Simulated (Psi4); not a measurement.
Here is a job for Psi4.
```
memory 2 GB

molecule {
0 2
  C     0.08133729    1.12203680   -0.12550724
  S    -0.07291609   -0.56203814    0.13309778
  H     0.80181200   -0.95782336   -0.79481219
  H    -0.53276719    1.73924269    0.49787221
  H     0.40958879    1.47897019   -1.07958105
}

set basis def2-svp
set reference uks

energy('pbe0')
print_variables()
```

Q: Give the total energy at the level Psi4 1.11 with PBE0/def2-SVP.

A: -437.6921 Eh

Q: Give the <S^2> at the level PBE0/def2-SVP.

A: 0.754

These values belong to the state on which the SCF converged, which isn't shown to be the lowest.
